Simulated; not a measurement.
MoCpCl2(py) (C₁₀H₁₀Cl₂MoN) was relaxed with r2SCAN-D4 (def2-SVP) in these states: charge +1 triplet, charge -1 triplet, neutral doublet, neutral quartet. The geometries follow in no particular order.

In the def2 sets Mo takes a core potential; there is no spin–orbit coupling.

A:

| atom | x (Å) | y (Å) | z (Å) |
| --- | --- | --- | --- |
| Mo1 | -0.955 | -0.121 | 1.086 |
| C2 | 0.074 | -2.122 | 0.673 |
| C3 | -1.090 | -2.453 | 1.430 |
| C4 | -0.964 | -1.879 | 2.727 |
| C5 | 0.286 | -1.199 | 2.780 |
| C6 | 0.932 | -1.339 | 1.515 |
| H7 | 0.283 | -2.423 | -0.356 |
| H8 | -1.949 | -3.016 | 1.064 |
| H9 | -1.700 | -1.936 | 3.531 |
| H10 | 0.667 | -0.632 | 3.630 |
| H11 | 1.911 | -0.941 | 1.240 |
| Cl12 | -0.653 | 1.774 | 2.329 |
| Cl13 | -2.983 | -0.344 | 0.056 |
| N14 | -0.139 | 0.876 | -0.677 |
| C15 | -0.551 | 0.536 | -1.922 |
| C16 | 0.032 | 1.067 | -3.067 |
| C17 | 1.081 | 1.980 | -2.938 |
| C18 | 1.508 | 2.329 | -1.655 |
| C19 | 0.880 | 1.761 | -0.553 |
| H20 | -1.383 | -0.168 | -1.989 |
| H21 | -0.345 | 0.765 | -4.047 |
| H22 | 1.555 | 2.415 | -3.822 |
| H23 | 2.320 | 3.042 | -1.497 |
| H24 | 1.181 | 2.025 | 0.463 |

B:

| atom | x (Å) | y (Å) | z (Å) |
| --- | --- | --- | --- |
| Mo1 | 0.625 | -1.035 | 0.721 |
| C2 | 2.171 | 0.251 | -0.465 |
| C3 | 2.550 | -1.114 | -0.608 |
| C4 | 2.890 | -1.611 | 0.693 |
| C5 | 2.726 | -0.547 | 1.625 |
| C6 | 2.286 | 0.612 | 0.917 |
| H7 | 1.845 | 0.911 | -1.271 |
| H8 | 2.555 | -1.690 | -1.533 |
| H9 | 3.195 | -2.631 | 0.928 |
| H10 | 2.869 | -0.617 | 2.704 |
| H11 | 2.079 | 1.590 | 1.351 |
| Cl12 | -0.421 | -1.050 | 2.861 |
| Cl13 | -0.286 | -3.072 | -0.117 |
| N14 | -1.106 | 0.035 | -0.078 |
| C15 | -1.608 | -0.268 | -1.295 |
| C16 | -2.621 | 0.484 | -1.884 |
| C17 | -3.141 | 1.584 | -1.197 |
| C18 | -2.633 | 1.882 | 0.070 |
| C19 | -1.622 | 1.084 | 0.599 |
| H20 | -1.187 | -1.157 | -1.773 |
| H21 | -2.998 | 0.197 | -2.869 |
| H22 | -3.936 | 2.192 | -1.637 |
| H23 | -3.019 | 2.720 | 0.656 |
| H24 | -1.213 | 1.251 | 1.600 |

C:

```xyz
24

Mo    0.787   -0.871   -0.778
C    -1.330   -0.431   -1.445
C    -1.114   -1.839   -1.617
C    -0.127   -2.020   -2.651
C     0.280   -0.736   -3.086
C    -0.468    0.255   -2.367
H    -2.043    0.035   -0.761
H    -1.605   -2.638   -1.060
H     0.283   -2.974   -2.987
H     1.073   -0.528   -3.806
H    -0.376    1.336   -2.482
Cl    2.995    0.119   -1.149
Cl    1.496   -2.844    0.468
N     0.544    0.229    0.951
C    -0.040   -0.284    2.090
C    -0.554    0.515    3.095
C    -0.470    1.923    3.012
C     0.213    2.443    1.895
C     0.720    1.599    0.921
H    -0.066   -1.377    2.139
H    -1.010    0.027    3.963
H    -0.878    2.573    3.791
H     0.382    3.521    1.788
H     1.309    1.969    0.076
```

D:

```xyz
24

Mo   -0.316   -1.400    0.420
C     1.506   -0.658    1.339
C     1.407   -2.076    1.634
C     0.310   -2.288    2.530
C    -0.289   -1.032    2.774
C     0.419   -0.024    2.060
H     2.312   -0.149    0.809
H     2.067   -2.853    1.246
H    -0.036   -3.248    2.913
H    -1.207   -0.872    3.340
H     0.196    1.042    2.073
Cl   -2.661   -1.105    0.669
Cl    0.284   -2.843   -1.328
N    -0.432    0.246   -0.982
C     0.306    0.304   -2.117
C     0.394    1.450   -2.898
C    -0.290    2.605   -2.503
C    -1.061    2.546   -1.342
C    -1.124    1.355   -0.622
H     0.830   -0.616   -2.387
H     1.002    1.430   -3.805
H    -0.228    3.524   -3.092
H    -1.630    3.410   -0.991
H    -1.759    1.252    0.260
```

**Question.** Judge from the bond lengths which geometry belongs to which state (an estimate).

**Answer.** A is the charge +1 triplet (Mo1–C2 2.288 Å, Mo1–Cl12 2.286 Å, Mo1–Cl13 2.286 Å); B is the neutral quartet (Mo1–C2 2.334 Å, Mo1–Cl12 2.382 Å, Mo1–Cl13 2.383 Å); C is the charge -1 triplet (Mo1–C2 2.263 Å, Mo1–Cl12 2.448 Å, Mo1–Cl13 2.439 Å); D is the neutral doublet (Mo1–C2 2.171 Å, Mo1–Cl12 2.377 Å, Mo1–Cl13 2.344 Å).

At r2SCAN-D4/def2-SVP the relaxed charge -1 triplet is spin-contaminated (final ⟨S²⟩ up to 2.27, 2.00 for a pure state). At r2SCAN-D4/def2-SVP the highest occupied level of the relaxed charge -1 triplet lies above zero (up to 0.65 eV). By energy differences its removal costs 1.46 eV (each at its own geometry, to the charge 0 quartet, at PBE-D4/def2-TZVP). At PBE0-D4/def2-TZVP a quartet lies 0.40 eV below the neutral doublet.

Run times: 4 timed runs behind this (r2SCAN-D4/def2-SVP relaxation; inputs of 24 atoms) needed 42 s to 1.8 min of wall time each, on one NVIDIA H100 GPU, with 2 threads of AMD EPYC 7R13. Launch command: `dft run in.yaml --threads 2 --pin off --events-out ev --progress --plain --max-ram 32768MiB --backend cuda --devices 0, --max-vram 18GiB`. The hosts and some GPUs were shared, so the times are rough. The program was a development build.
